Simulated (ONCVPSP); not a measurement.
Debugging a pseudopotential input (Nd (Z = 60), ONCVPSP 4.0.1)

Command:

```bash
oncvpsp.x < Nd.dat > Nd.out
```

Input:

```
# ATOM AND REFERENCE CONFIGURATION
# atsym  z   nc   nv     iexc    psfile
  Nd 60.00    9    5        4      upf
#
#   n    l    f
    1    0    2.00
    2    0    2.00
    2    1    6.00
    3    0    2.00
    3    1    6.00
    3    2   10.00
    4    0    2.00
    4    1    6.00
    4    2   10.00
    4    3    4.00
    5    0    2.00
    5    1    6.00
    6    0    1.75
    6    1    0.25
#
# PSEUDOPOTENTIAL AND OPTIMIZATION
# lmax
    3
#
#   l,   rc,      ep,       ncon, nbas, qcut
    0    2.70    0.00    4    8    3.70
    1    2.45    0.00    3    7    5.70
    2    2.65    0.17    4    8    4.20
    3    1.45    0.00    4    9   11.20
#
# LOCAL POTENTIAL
# lloc, lpopt,  rc(5),   dvloc0
    4    5    1.15    0.00
#
# VANDERBILT-KLEINMAN-BYLANDER PROJECTORs
# l, nproj, debl
    0    3    1.70
    1    2    3.00
    2    2    3.30
    3    3    0.30
#
# MODEL CORE CHARGE
# icmod, fcfact, rcfact
    0    0.00    0.00
#
# LOG DERIVATIVE ANALYSIS
# epsh1, epsh2, depsh
    5.00   -3.00    0.02
#
# OUTPUT GRID
# rlmax, drl
    6.00    0.01
#
# TEST CONFIGURATIONS
# ncnf
    4
# nvcnf
#   n    l    f
    5
    4    3    4.00
    5    0    2.00
    5    1    6.00
    6    0    2.00
    6    1    0.00
#
    5
    4    3    4.00
    5    0    2.00
    5    1    6.00
    6    0    1.00
    6    1    0.00
#
    5
    4    3    4.00
    5    0    2.00
    5    1    6.00
    6    0    0.00
    6    1    0.00
#
    5
    4    3    4.00
    5    0    2.00
    5    1    6.00
    6    0    0.00
    6    1    2.00
#
```

This is an input that runs to its end, with one change: epsh1 and epsh2 swapped. The unchanged file is no sound one. Note: ghosts flagged at negative energy: s at -14.5 eV; GHOST(+) flagged for p at 51.9 eV. A true bound ghost makes a file unfit for plane-wave use.

Q: How does the run end?

A: The program refuses the input: "test_data: must have epsh2 > epsh1".

```
ONCVPSP  (Optimized Norm-Conservinng Vanderbilt PSeudopotential)
scalar-relativistic version 4.0.1

test_data: must have epsh2 > epsh1
ERROR: test_data found   1 ERROR; stopping
```
